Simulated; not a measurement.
Species: C3H5N, charge 0, singlet. C3H5N (prop-2-yn-1-amine, SMILES C(CN)#C).
B3LYP-D3(BJ)/def2-TZVP minimum from the program:
```
C
H 1 1.0927
H 1 1.0927 2 106.13
N 1 1.4655 2 108.28 3 -116.06
H 4 1.0140 1 109.79 2 -64.33
H 4 1.0140 5 106.44 1 118.77
C 1 1.4662 2 109.18 3 117.56
C 7 1.2008 2 151.57 1 -176.31
H 8 1.0622 2 161.71 1 -177.65
```

Total energies in cc-pVDZ, 22 correlated electrons, 4 frozen orbitals. Open shells are spin-unrestricted; no spin-orbit coupling. Correlated methods leave the cores frozen. No relativity.

```csv
method,program,energy (Eh),minus CCSDT(Q) (mEh)
HF,unnamed code,-170.90027,621.19
MP2,unnamed code,-171.46257,58.89
CCSD,unnamed code,-171.49812,23.34
CCSD(T),unnamed code,-171.51906,2.40
CCSDT(Q),unnamed code,-171.52146,0.00
```

Rough core times of the program's runs on a shared machine: CCSD(T) under 20 s, CCSDT(Q) 10 min.
